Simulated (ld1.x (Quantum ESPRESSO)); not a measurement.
Before and after: TM potential for Pu

```json
{
 "Element": "Pu",
 "Generator": "ld1.x (Quantum ESPRESSO) 7.5",
 "Type": "norm-conserving Troullier–Martins (Kleinman–Bylander form)",
 "Functional": "PBEsol",
 "Relativity": "scalar-relativistic",
 "Frozen core": "[Rn]",
 "Valence charge": "8",
 "Reference configuration": "5f6 6d0 7s2 7p0",
 "Partial waves": "7s (bound): rc 3.75 bohr; 7p (bound, empty): rc 3.85 bohr; 5f (bound): rc 1.25 bohr; 6d (bound, empty): rc 3.55 bohr",
 "Local potential": "the d channel",
 "Core correction": "a·sin(br)/r model core inside 0.65 bohr"
}
```

Change: all radii but the core radius scaled by about 1.40 (s 5.26, p 5.40, d 4.98, f 1.76 bohr).

Cutoffs: the cutoffs (Ry, on a coarse ladder) from which the occupation-weighted sum of valence levels, in a spherical-Bessel basis at the reference potential, stays within 10 and 1 mRy of its value at 400 Ry; they do not see the model core or the augmentation charge, which bear on the density cutoff. Errors are all-electron minus pseudo energies relative to the spin-unpolarised reference configuration.

Question: Predict the effect on cutoff, ghosts and configuration errors.

Answer: The potential gets softer (140 Ry and 160 Ry → 100 Ry and 110 Ry); the bound ghost in s disappears; of the 6 tests that both files solve, the error grows in 3 and shrinks in 1 by more than 15 % and 0.3 meV (median size 65.1 → 83.2 meV). A larger radius leaves more room for a smooth pseudo-wave, so fewer plane waves are needed.

| quantity | base | changed |
| --- | --- | --- |
| cutoff, loose | 140 Ry | 100 Ry |
| cutoff, tight | 160 Ry | 110 Ry |
| loose cutoff by channel (10 mRy a level) | s 6 Ry, f 120 Ry | s 6 Ry, f 90 Ry |
| bound ghosts | s | none |
| tests counted (converged, no solver errors) | 6 of 7 | 6 of 7 |
| error for 5f6 6d0 7s1 7p0, meV [ΔE 6.35 eV] | -23 | +21 |
| error for 5f6 6d0 7s0 7p0, meV [ΔE 18.00 eV] | -108 | -254 |
| error for 5f5 6d0 7s0 7p0, meV [ΔE 39.69 eV] | -921 | -1489 |
| error for 5f6 6d0.5 7s1.5 7p0, meV [ΔE 1.28 eV] | -3.0 | +4.9 |
| error for 5f6 6d0 7s0 7p1, meV [ΔE 10.28 eV] | +162 | -146 |
| error for 5f6 6d0 7s1.5 7p0, meV [ΔE 2.55 eV] | -6.1 | +2.4 |

Base: Tests not counted: 5f5 6d1 7s1 7p0 (solver errors, printed error -383 eV). These tests converged, but a pseudo level misses the all-electron one widely, so the file describes the atom poorly there or has found another state: 5f6 6d0 7s0 7p0: empty 7p by 2.3 eV (a node warning on the way). Changed file: Tests not counted: 5f5 6d1 7s1 7p0 (solver errors, printed error -321 eV). These tests converged, but a pseudo level misses the all-electron one widely, so the file describes the atom poorly there or has found another state: 5f5 6d0 7s0 7p0: 5f by 2.2 eV (a node warning on the way). A true bound ghost makes a file unfit for plane-wave use even where its test errors are small: the radial tests pick states by their node count and pass the ghost by. Where a test does run into it, the solver fails or the error is huge.

Of two timed runs behind this, the shorter took 2.8 s of wall time and the longer 3.1 s, on one thread (processor not recorded).
